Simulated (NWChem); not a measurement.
```json
[
 {"": "A", "SMILES": "N[SiH](Cl)Br", "formula": "SiNH3BrCl", "geometry optimised at": "B3LYP/6-31G* (spherical d)"},
 {"": "B", "SMILES": "Cl[SiH](N)Cl", "formula": "SiNH3Cl2", "geometry optimised at": "B3LYP/6-31G* (spherical d)"},
 {"": "C", "SMILES": "N[SiH](Cl)F", "formula": "SiNH3ClF", "geometry optimised at": "B3LYP/6-31G* (spherical d)"},
 {"": "D", "SMILES": "[F][Cs]", "formula": "CsF", "geometry optimised at": "PBE0-D3(BJ)/def2-TZVP"}
]
```

**Question.** Rank by vertical ionisation energy (ΔSCF), lowest first, as NWChem gives it at PBE0/def2-SVP; def2 core potentials past Kr. Flexible species stand in one conformer each, which need not be the lowest.

**Answer.** D (9.15 eV), A (10.08 eV), B (10.32 eV), C (10.61 eV)
